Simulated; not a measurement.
Consider the substitution at a C–Sb bond: `C[CH2][SbH][OH]` + `OB(F)F` → `CCOB(F)F` + `[OH][SbH2]`.

Isolated molecules relaxed with PBE0-D4/def2-TZVP; ΔE leaves out vibrations. CCSD(T)/CBS is the MP2 limit (def2-TZVPP, def2-QZVPP) plus CCSD(T) − MP2 in def2-TZVPP, frozen cores. This one scheme is used for every species. Functionals use def2-TZVPP. B3LYP here is the variant with VWN-RPA as its local correlation; programs differ in this. Elements past krypton have def2 core potentials. For Sb outer-core shells are correlated without core-valence functions, which leaves a few kJ/mol of doubt a bond. One conformer a species, not always the lowest.

`C[CH2][SbH][OH]`:

Cartesian coordinates in Å:
```
C -1.165 -1.194 -0.099
C -0.466 0.032 0.461
Sb 0.756 1.045 -0.995
O 1.960 1.807 0.377
H -0.447 -1.936 -0.458
H -1.784 -1.680 0.661
H -1.825 -0.945 -0.936
H 0.213 -0.221 1.279
H -1.184 0.763 0.840
H 1.710 -0.363 -1.260
H 2.231 2.693 0.129
```

`OB(F)F`:

```xyz
5

O    -0.502    0.738    0.485
B     0.062   -0.157   -0.344
F    -0.214   -0.113   -1.631
F     0.896   -1.096    0.088
H    -0.242    0.627    1.403
```

`CCOB(F)F`:

Cartesian coordinates in Å:
```
C -1.256 -0.225 -0.658
C 0.242 -0.404 -0.647
O 0.882 0.716 -0.038
B 1.187 0.733 1.264
F 0.944 -0.292 2.075
F 1.758 1.805 1.784
H -1.729 -1.058 -1.183
H -1.530 0.702 -1.165
H -1.654 -0.196 0.359
H 0.635 -0.458 -1.664
H 0.521 -1.323 -0.125
```

`[OH][SbH2]`:

Cartesian coordinates in Å:
```
O -1.054 0.581 -0.109
Sb 0.377 -0.744 0.195
H -1.909 0.176 0.055
H 1.228 -0.345 -1.238
H 1.358 0.331 1.097
```

Question: Is it downhill or uphill in electronic energy at CCSD(T)/CBS, and by how much? (Best estimate.)

Answer: the program gave: Uphill: ΔE = +69.1 kJ/mol.

Question: What do these levels give: PBE-D4, B3LYP-D4, ωB97M-V, r2SCAN, SCS-MP2/def2-TZVPP, CCSD/def2-TZVPP? (Estimate.)

Answer: the program gave: PBE-D4 60.6, B3LYP-D4 55.7, ωB97M-V 57.6, r2SCAN 58.1, SCS-MP2/def2-TZVPP 66.3, CCSD/def2-TZVPP 60.3 kJ/mol.

Largest T1 diagnostic among the species: 0.014.

The D4 term adds +4.1 kJ/mol with B3LYP and +2.0 kJ/mol with PBE0; it sums over pairs of atoms, weighted by their polarisabilities, and B3LYP, whose exchange is more repulsive, gets the larger term. In def2-TZVPP, CCSD(T) changes the Hartree–Fock value by +20.8 kJ/mol (the triples alone add +2.5 kJ/mol) and MP2 changes it by +33.1 kJ/mol.

Wall-clock times of runs on species here (5 to 11 atoms): PBE-D4/def2-TZVPP single point (4 runs), 0.8 to 4 s each; B3LYP-D4/def2-TZVPP single point (4 runs), 1.1 to 7 s each; wB97M-V/def2-TZVPP single point (4 runs), 2.3 to 17 s each; PBE0-D4/def2-TZVP relaxation (4 runs), 7 to 57 s each; PBE0-D4/def2-TZVP vibrational analysis (3 runs), 20 s to 4.2 min each; CCSD(T)/def2-TZVPP single point (4 runs), 7 s to 6.7 min each. They ran on 2 to 4 threads of various Arm Neoverse and Intel Xeon processors. The hosts were shared, so the times are rough. The program was a development build.
